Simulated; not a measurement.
cis-Ni(NH3)2(tfac)2 (C10H14F6N2NiO4). Total charge 0; triplet. Geometry PBE-D4/def2-SVP; atoms count from 1.

```xyz
37

C    -1.135   -1.186    1.251
C    -0.799   -2.416    2.066
C    -2.283   -1.228    0.405
C    -2.670   -0.193   -0.457
C    -3.970   -0.360   -1.268
C     2.651    0.743    0.466
C     3.880    1.044    1.301
C     2.608   -0.483   -0.258
C     1.531   -0.891   -1.061
C     1.587   -2.300   -1.686
F    -4.854    0.612   -0.937
F    -4.583   -1.550   -1.071
F    -3.718   -0.244   -2.591
F     0.694   -3.110   -1.057
F     2.803   -2.889   -1.585
F     1.255   -2.268   -2.992
N    -0.758    2.628    1.335
N    -0.076    2.481   -1.778
Ni   -0.178    1.220   -0.102
O    -0.336   -0.202    1.356
O    -2.094    0.920   -0.681
O     1.723    1.611    0.498
O     0.453   -0.275   -1.331
H     0.072    3.147    1.652
H    -1.077    2.060    2.132
H    -1.505    3.299    1.117
H     0.277    3.445   -1.722
H    -1.032    2.506   -2.161
H     0.503    1.980   -2.464
H    -0.263   -2.124    2.989
H    -0.111   -3.044    1.460
H    -1.689   -3.026    2.313
H    -2.906   -2.130    0.427
H     3.665    0.787    2.361
H     4.100    2.128    1.268
H     4.769    0.468    0.983
H     3.467   -1.160   -0.176
```

Single mean-field runs in def2-TZVP are fitted with def2-universal-jkfit. Another isomer (triplet) lies 0.03 eV lower at PBE0-D4/def2-TZVP; other spin states weren't run for this one.

Q: Estimate the Mulliken populations of the heavy atoms from the PBE0/def2-TZVP orbitals of the program.

A: 
| atom | charge (e) | spin (α − β) | d electrons |
| --- | --- | --- | --- |
| C1 | 0.37 | 0.00 | – |
| C2 | -0.40 | 0.00 | – |
| C3 | -0.39 | 0.00 | – |
| C4 | 0.27 | 0.00 | – |
| C5 | 0.43 | 0.01 | – |
| C6 | 0.39 | 0.00 | – |
| C7 | -0.41 | 0.00 | – |
| C8 | -0.40 | 0.00 | – |
| C9 | 0.24 | 0.00 | – |
| C10 | 0.45 | 0.01 | – |
| F11 | -0.16 | 0.00 | – |
| F12 | -0.17 | 0.00 | – |
| F13 | -0.16 | 0.00 | – |
| F14 | -0.16 | 0.00 | – |
| F15 | -0.17 | 0.00 | – |
| F16 | -0.15 | 0.00 | – |
| N17 | -0.60 | 0.06 | – |
| N18 | -0.61 | 0.06 | – |
| Ni19 | 0.57 | 1.68 | 8.39 |
| O20 | -0.43 | 0.05 | – |
| O21 | -0.44 | 0.05 | – |
| O22 | -0.43 | 0.05 | – |
| O23 | -0.42 | 0.04 | – |
Mulliken values depend strongly on the basis.

Q: Where does the spin sit?

A: Summed by element: C 0.02, F 0.00, N 0.12, Ni 1.68, O 0.19, H -0.01, of 2 unpaired in all. Largest on single atoms: Ni19 1.68, N17 0.06, N18 0.06.

Q: And the Mayer bond orders between heavy atoms (over 0.3)?

A: N17–Ni19 0.41 (2.09 Å); N18–Ni19 0.41 (2.10 Å); Ni19–O20 0.35 (2.04 Å); Ni19–O21 0.37 (2.02 Å); Ni19–O22 0.38 (2.03 Å); Ni19–O23 0.35 (2.04 Å); C1–C2 0.99 (1.51 Å); C1–C3 1.23 (1.43 Å); C1–O20 1.56 (1.27 Å); C3–C4 1.41 (1.40 Å); C4–C5 1.02 (1.54 Å); C4–O21 1.49 (1.27 Å); C5–F11 1.14 (1.36 Å); C5–F12 1.14 (1.35 Å); C5–F13 1.16 (1.35 Å); C6–C7 0.98 (1.52 Å); C6–C8 1.25 (1.42 Å); C6–O22 1.55 (1.27 Å); C8–C9 1.40 (1.40 Å); C9–C10 1.02 (1.54 Å); C9–O23 1.52 (1.27 Å); C10–F14 1.13 (1.36 Å); C10–F15 1.13 (1.35 Å); C10–F16 1.16 (1.35 Å).
